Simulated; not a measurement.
Reactions of CH₆GeOSi (`[CH3][Ge][O][SiH3]`).

Computed with an electronic-structure code on PBE0-D4/def2-TZVP structures; ΔE is electronic, products minus reactants. CCSD(T)/CBS adds triple-zeta CCSD(T) − MP2 to the extrapolated MP2 energy (def2 sets, frozen cores). This one scheme is used for every species. Double bonds are as drawn, so ΔE can hold a change between cis and trans. Functionals use def2-TZVPP. Elements past krypton have def2 core potentials. For Br, Ge, Sn outer-core shells are correlated without core-valence functions, which leaves a few kJ/mol of doubt a bond. Scalar relativity is left out up to krypton. Each species was taken in one conformer, which may not be the lowest.

| reaction | r2SCAN-D4 (eV) | CCSD(T)/CBS(def2) (eV) |
| --- | --- | --- |
| `[CH3][Ge][O][SiH3]` + `[SiH3]O[Si]Br` → `[CH3][Ge][Br]` + `[SiH3]O[Si]O[SiH3]` | -0.56 | -0.55 |
| `[CH3][Ge][O][SiH3]` + `[OH][SnH2][Br]` → `C[O][SnH2][Br]` + `[SiH3][O][GeH]` | 1.07 | 1.09 |
| `[CH3][Ge][O][SiH3]` + `[OH][Ge][OH]` → `[CH3][Ge][OH]` + `[OH][Ge][O][SiH3]` | -0.11 | -0.09 |
| `[CH3][Ge][O][SiH3]` + `BN` → `BN[SiH3]` + `[CH3][Ge][OH]` | 0.63 | 0.63 |
| `[CH3][Ge][O][SiH3]` + `C/N=C\N` → `C/N=C/NC` + `[SiH3][O][GeH]` | 0.67 | 0.69 |
| `[CH3][Ge][O][SiH3]` + `C#CCOCF` → `[F][Ge][O][SiH3]` + `C#CCOCC` | -1.68 | -1.70 |
| `[CH3][Ge][O][SiH3]` + H–F → `[CH3][Ge][F]` + `O[SiH3]` | -0.20 | -0.10 |
| `[CH3][Ge][O][SiH3]` + HCl → `[CH3][Ge][Cl]` + `O[SiH3]` | -0.33 | -0.29 |
| `[CH3][Ge][O][SiH3]` + `F[SiH2]O[SiH3]` → `[CH3][Ge][F]` + `[SiH3]O[SiH2]O[SiH3]` | 0.09 | 0.12 |
| `[CH3][Ge][O][SiH3]` + NH₃ → `[NH2][Ge][O][SiH3]` + CH₄ | -1.06 | -0.98 |

Largest T1 diagnostic: 0.015, for `[OH][Ge][OH]`.

Wall times of runs on species here (2 to 14 atoms): PBE0-D4/def2-TZVPP single point (27 runs), 0.15 to 6.5 s each; PBE0-D4/def2-TZVP vibrational analysis (26 runs), 1.2 s to 7.9 min each. They ran on 2 to 4 threads of various AMD EPYC, Arm Neoverse and Intel Xeon processors (where recorded). Some hosts were shared, so the times are rough. The program was a development build.
